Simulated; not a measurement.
One change: `C[Se][SiH]([Se]C)[Se]C` becomes `C[Se][Si]([Se]C)([Se]C)[Se]C`.

PBE0-D4/def2-TZVP geometries, multiplicity 1. Each molecule was computed in one conformer, which needn't be the lowest.

Scalar relativity is left out up to krypton. Spin–orbit coupling is left out; it splits and shifts lone-pair levels of the heavy atoms by tenths of an eV.

| property | `C[Se][SiH]([Se]C)[Se]C` |
| --- | --- |
| size of the dipole moment (PBE/def2-TZVPP) / D | 1.42 |
| HOMO energy (PBE/def2-TZVPP) / eV | -5.46 |
| LUMO energy (PBE0/def2-TZVPP) / eV | -0.37 |
| HOMO–LUMO gap (PBE0/def2-TZVPP) / eV | 6.18 |
| size of the dipole moment (B3LYP/def2-TZVPP) / D | 1.45 |
| HOMO energy (PBE0/def2-TZVPP) / eV | -6.56 |

Give the same properties after the change, and the shifts. (Best estimate.)

Computed: 
```
                                        property  `C[Se][Si]([Se]C)([Se]C)[Se]C`  shift
  size of the dipole moment (PBE/def2-TZVPP) / D                            0.00  -1.42
               HOMO energy (PBE/def2-TZVPP) / eV                           -5.29   0.17
              LUMO energy (PBE0/def2-TZVPP) / eV                           -0.89  -0.52
            HOMO–LUMO gap (PBE0/def2-TZVPP) / eV                            5.50  -0.68
size of the dipole moment (B3LYP/def2-TZVPP) / D                            0.00  -1.45
              HOMO energy (PBE0/def2-TZVPP) / eV                           -6.39   0.17
```

With PBE0 the HOMO rises by 0.17 eV and the LUMO falls by 0.52 eV, so the gap narrows by about 0.69 eV. PBE moves the HOMO by 0.17 eV and ωB97M-V by 0.17 eV.

Positive LUMOs are unbound, so they and the gaps depend on the basis.

B3LYP here is the variant with VWN-RPA as its local correlation; programs differ in this.

Wall times of runs on species here (17 to 21 atoms): PBE0-D4/def2-TZVPP single point (2 runs), 2.7 to 3 s each; B97M-V/def2-TZVPP single point (2 runs), 3.9 to 4 s each; wB97M-V/def2-TZVPP single point (2 runs), 4.4 to 5.5 s each; PBE0-D4/def2-TZVP relaxation (2 runs), 15 to 22 s each. They ran on one NVIDIA H100 GPU, with 4 to 11 threads of AMD EPYC 7R13. The hosts and some GPUs were shared with other jobs. The program was a development build.
